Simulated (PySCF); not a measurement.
Gas-phase reaction: Sn(CH3)4 + 3 O ⇌ Sn(OH)2 + C4H8 (1-butene) + H2O

Method: PySCF energies (xtb for GFN2) plus ideal-gas RRHO corrections (1 bar). † marks an energy on the PBE0/def2-TZVP geometry and frequencies; other levels use their own. MP2 and CCSD(T) freeze the core. Open shells (unrestricted): O (multiplicity 3); the rest are closed-shell singlets. GFN2 has no spin-polarisation term. Spin-orbit splitting is ignored; it lowers the true energy and changes the entropy of O. Sn: scalar-relativistic def2 core potential, no spin-orbit coupling. Sn(OH)2: computed as isolated molecules; such fragments, hydroxides, amides, oligomers or adducts are transient or little studied in the gas. MP2 isn't extrapolated to the basis-set limit. CCSD(T) isn't extrapolated to the basis-set limit.

| level | ΔH°(298 K), kJ |
|---|---|
| CCSD(T)/def2-SVP† | -1194 |
| GFN2-xTB | [?] |
| MP2/def2-TZVPP† | -1380 |
| PBE/def2-SVP | [?] |
| PBE/def2-TZVP† | -1430 |
| PBE0/def2-TZVP | [?] |
| r2SCAN/def2-TZVP† | [?] |
| ωB97X-V/def2-TZVP† | -1311 |

Problem. Some entries are withheld; supply them.

Solution. 
- GFN2-xTB, ΔH°(298 K), kJ: -2593
- PBE/def2-SVP, ΔH°(298 K), kJ: -1416
- PBE0/def2-TZVP, ΔH°(298 K), kJ: -1306
- r2SCAN/def2-TZVP†, ΔH°(298 K), kJ: -1331
